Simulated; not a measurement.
Input (wB97M-V/def2-TZVPD):

Input:
```yaml
crystal:
  periodic: [false, false, false]
  atoms:
    - {symbol: Se, position_ang: [-0.00000000, -0.00000000, -0.04214025]}
    - {symbol: H, position_ang: [0.00000000, 0.00000000, 1.43276842]}
basis:
  gaussian:
    orbitals: def2-TZVPD
hamiltonian:
  xc: {name: wB97M-V}
total_charge: 1
magnetization: {spin_polarized: true, initial_magnetization: 2}
```

Output:

```
WARN dft: RAYON_NUM_THREADS=1 ignored (pool sized by the plan → 1); use --threads N
Functional definition: wB97M-V
integrals: 0.02 GiB planned
488 factors; their error is unknown
integrals: 0.05 GiB planned
117 factors; integrals over basis functions are off by at most 7.0e-5 eV
mean field: 0.31 GiB planned
mean field evaluation 1: about -65351.0689 eV, gradient 6.3e0 eV
mean field evaluation 2: about -65351.2087 eV, gradient 4.2e0 eV
mean field evaluation 4: about -65351.2383 eV, gradient 1.4e-1 eV
mean field evaluation 8: about -65351.4108 eV, gradient 1.0e-2 eV
mean field -65351.41081700 eV, -2401.6200507474 hartree, gradient 5.4e-5 eV, S^2 2.004194; 0 other end points of the search recorded, 0 dependent functions left out
reference -65351.41084376 eV, -2401.6200517310 hartree; 18, 16 occupied and 48, 50 virtual orbitals, 488 factors
Total energy: -65351.41084376 eV, -2401.6200517310 hartree
```
